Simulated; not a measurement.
The numbers below are computed, except where a source is named.
Lr16+, 87 electrons, occupied as [Hg] 5f7. Level of theory: scalar-relativistic Kohn-Sham, PBE, spin-unpolarised, spherical densities, point nucleus (a radial shooting solver on a logarithmic mesh with Libxc functionals).

Normalised radial functions P(r) = r R(r), r in bohr:

r	6s
0.001703	0.1576
0.002254	0.1741
0.002982	0.1863
0.003946	0.1901
0.005179	0.1804
0.006853	0.1503
0.009067	0.0937
0.012	0.0077
0.01587	-0.1011
0.02083	-0.2069
0.02757	-0.2731
0.03648	-0.2392
0.04826	-0.0686
0.06335	0.1864
0.08382	0.3765
0.1109	0.2754
0.1467	-0.1458
0.1926	-0.5081
0.2548	-0.3245
0.3372	0.3733
0.4461	0.7417
0.5856	0.1656
0.7748	-0.8553
1.025	-1.2407
1.356	-0.8079
1.78	-0.2767
2.356	-0.0419
3.117	-0.0024

6s: eigenvalue -348.74 eV, 5 radial nodes at r = 0.0123, 0.0522, 0.135, 0.293, 0.613 bohr, <r> = 1.02 bohr, 90 % of the charge inside 1.41 bohr.

Run time: the calculation behind this took 0.17 s of wall time on one thread (processor not recorded).
